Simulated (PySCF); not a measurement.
One of the candidates below gave these computed data.

All candidates are C10H12O.

| technique | computed result |
| --- | --- |
| Dipole | 3.60 D [PBE0/pcSseg-1] |
| 1H NMR | chemical shifts (computed TMS as zero) by class: 10.29 (1 H), 7.73 (1 H), 7.49 (1 H), 7.42 (1 H), 3.37 (2 H), 2.56 (3 H), 1.22 (3 H) ppm [GIAO PBE0/pcSseg-1] |
| Rotational structure | rotational constants A, B, C: 1.916, 0.827, 0.610 GHz [GFN2-xTB] |
| NMR, other nuclei | isotropic shieldings of nuclei other than C and H, by class: -331 (1 O) ppm [GIAO PBE0/pcSseg-1] |
| 13C NMR | chemical shifts (computed TMS as zero) by class: 198.1 (1 C), 157.1 (1 C), 150.8 (1 C), 144.2 (1 C), 137.0 (1 C), 134.5 (1 C), 131.7 (1 C), 32.4 (1 C), 24.3 (1 C), 19.4 (1 C) ppm [GIAO PBE0/pcSseg-1] |

Gas-phase values; electronic properties from PySCF, density fitting. Levels stand in brackets. Isolated species at its GFN2-xTB geometry (one conformer only). NMR classes are plain means over equivalent atoms (diastereotopic ones count apart unless rotation or inversion swaps them), as if these changed places fast.

**Question.** Which candidate is it?
A. `COc1c(C)ccc2c1CC2`
B. `CC(C)C(=O)c1ccccc1`
C. `CCc1cc(C)ccc1C=O`
D. `C[C@H](O)C1=C/C=C\C=C/C=C\1`
E. `COc1cccc2c1CCC2`

**Answer.** C. It is `CCc1cc(C)ccc1C=O`. Numbering: `[CH3:1][CH2:2][c:3]1[cH:4][c:5]([CH3:6])[cH:7][cH:8][c:9]1[CH:10]=[O:11]`. Its formula, C10H12O, gives 5 degrees of unsaturation: 1 ring and 4 π bonds in the structure found (Kekulé form). 10 carbons fall into 10 classes; from least to most shielded: aldehyde carbon [C10] (198.1 ppm), substituted aromatic carbon [C3] (157.1 ppm), substituted aromatic carbon [C5] (150.8 ppm), aromatic CH carbon [C8] (144.2 ppm), aromatic CH carbon [C4] (137.0 ppm), substituted aromatic carbon [C9] (134.5 ppm), aromatic CH carbon [C7] (131.7 ppm), benzylic-type carbon [C2] (32.4 ppm), benzylic-type carbon [C6] (24.3 ppm), methyl carbon [C1] (19.4 ppm). Hydrogen classes from least to most shielded: 1 H on an aldehyde carbon, C10 (10.29 ppm), 1 H on an aromatic CH carbon, C8 (7.73 ppm), 1 H on an aromatic CH carbon, C7 (7.49 ppm), 1 H on an aromatic CH carbon, C4 (7.42 ppm), 2 H on a benzylic-type carbon, C2 (3.37 ppm, a mean of values up to 1.9 ppm apart in this geometry), 3 H on a benzylic-type carbon, C6 (2.56 ppm, a mean of values up to 0.5 ppm apart in this geometry), 3 H on a methyl carbon, C1 (1.22 ppm, a mean of values up to 0.8 ppm apart in this geometry). The other shieldings belong to: -331 ppm, aldehyde oxygen [O11]. The optimised geometry has point group C1 and is an asymmetric top.

The others, at the same levels:
- `C[C@H](O)C1=C/C=C\C=C/C=C\1` fails: its computed 13C shifts are 161.5 (1 C), 141.4 (1 C), 141.2 (1 C), 141.0 (1 C), 140.7 (1 C), 140.6 (1 C), 139.7 (1 C), 129.6 (1 C), 75.5 (1 C), 27.8 (1 C) ppm, 1H shifts are 6.24 (1 H), 6.23 (1 H), 6.23 (1 H), 6.21 (1 H), 6.19 (1 H), 6.15 (1 H), 5.73 (1 H), 4.04 (1 H), 1.18 (3 H), 0.81 (1 H) ppm and rotational constant A is 2.009 GHz (against 1.916 GHz).
- `CC(C)C(=O)c1ccccc1` fails: it has 7 carbon classes against 10; its computed 13C shifts are 208.0 (1 C), 139.0 (1 C), 138.9 (1 C), 135.6 (2 C), 134.0 (2 C), 39.1 (1 C), 21.6 (2 C) ppm, 1H shifts are 8.47 (2 H), 7.83 (1 H), 7.79 (2 H), 3.40 (1 H), 1.29 (6 H) ppm and rotational constant A is 2.470 GHz (against 1.916 GHz).
- `COc1cccc2c1CCC2` fails: its computed 13C shifts are 163.0 (1 C), 151.5 (1 C), 137.1 (1 C), 133.0 (1 C), 121.7 (1 C), 110.0 (1 C), 55.7 (1 C), 37.2 (1 C), 33.1 (1 C), 28.6 (1 C) ppm, 1H shifts are 7.41 (1 H), 7.17 (1 H), 6.59 (1 H), 3.98 (3 H), 3.05 (2 H), 3.01 (2 H), 2.09 (2 H) ppm and smallest rotational constant is 0.651 GHz (against 0.610 GHz).
- `COc1c(C)ccc2c1CC2` fails: its computed 13C shifts are 158.5 (1 C), 149.6 (1 C), 134.7 (1 C), 130.8 (1 C), 127.9 (1 C), 119.7 (1 C), 57.8 (1 C), 30.8 (1 C), 30.5 (1 C), 21.1 (1 C) ppm, 1H shifts are 7.31 (1 H), 6.85 (1 H), 4.15 (3 H), 3.49 (2 H), 3.20 (2 H), 2.28 (3 H) ppm and rotational constant A is 1.496 GHz (against 1.916 GHz).

Each candidate is one conformer, not necessarily the lowest. The conformers computed, where there is a choice (atom-mapped SMILES and torsion angles):
- `[CH3:1][CH2:2][c:3]1[cH:4][c:5]([CH3:6])[cH:7][cH:8][c:9]1[CH:10]=[O:11]`: C1–C2–C3–C4 96°, C8–C9–C10–O11 -176°
- `[CH3:1][C@H:2]([OH:3])[C:4]1=[CH:5]/[CH:6]=[CH:7]\[CH:8]=[CH:9]/[CH:10]=[CH:11]\1`: C1–C2–C4–C5 97°, H–O3–C2–C1 -57°
- `[CH3:1][CH:2]([CH3:3])[C:4](=[O:5])[c:6]1[cH:7][cH:8][cH:9][cH:10][cH:11]1`: C1–C2–C4–O5 -16°, C2–C4–C6–C7 169°
- `[CH3:1][O:2][c:3]1[c:4]([CH3:5])[cH:6][cH:7][c:8]2[c:9]1[CH2:10][CH2:11]2`: C1–O2–C3–C4 180°

The conformers of `COc1cccc2c1CCC2` aren't listed.

Time and hardware: 5 timed runs behind this (PBE0/pcSseg-1 NMR shielding; inputs of 23 atoms) needed 42 to 99 s of wall time each (median 57 s), on one thread of Arm Neoverse N1 or Arm Neoverse V1 (where recorded). Some hosts were shared, so the times are rough.
